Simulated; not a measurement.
Species: CHS, charge 0, doublet. CHS (SMILES [CH]=S, doublet).
B3LYP-D3(BJ)/def2-TZVP minimum from the program:
```xyz
3

C     -1.0230     0.1620    -0.1822
S      0.5022    -0.0352     0.0604
H     -1.8970    -0.4082     0.1273
```
Charge 0, spin multiplicity 2.

Atomisation energy term by term, kcal/mol (programs: the program). UHF or UKS for unpaired electrons; spin-orbit terms are left out. Correlated methods leave the cores frozen. Rows without X2C or -DK are non-relativistic. CBS(X,Y): correlation extrapolated as X^-3, Hartree-Fock from the larger set (Q,5: extrapolated as (X+1)exp(-9√X)). A bracket is a step between two methods taken in the basis named. 'core' is core correlation in cc-pwCVTZ (1s frozen past Ne), 'X2C' scalar relativity in cc-pVTZ-DK, both at CCSD(T). For partners of very few electrons the exact lower level stands in for a higher one. The UHF reference of CHS ([CH]=S, doublet) is spin-contaminated (<S^2> up to 0.26 over the pure value in the sets run).

| term | basis | kcal/mol |
|---|---|---|
| Hartree-Fock | CBS(cc-pV(Q+d)Z,cc-pV(5+d)Z) | 148.37 |
| CCSD correlation | CBS(cc-pV(Q+d)Z,cc-pV(5+d)Z) | 69.09 |
| (T) | CBS(cc-pV(Q+d)Z,cc-pV(5+d)Z) | 8.13 |
| CCSDT(Q) - CCSD(T) | cc-pV(Q+d)Z | 1.17 |
| CCSDTQ - CCSDT(Q) | cc-pV(D+d)Z | -0.16 |
| core correlation | cc-pwCVTZ | 1.23 |
| scalar relativity | X2C, cc-pVTZ-DK | -0.35 |
| minus zero-point energy | B3LYP-D3(BJ)/def2-TZVP, harmonic | -7.36 |
| sum: D0 |  | 220.1 |

The step beyond CCSD(T) by other levels: CCSDTQ in cc-pV(D+d)Z 1.11; CCSDT(Q) in cc-pV(D+d)Z 1.27; CCSDT(Q) in cc-pV(T+d)Z 1.20 kcal/mol.
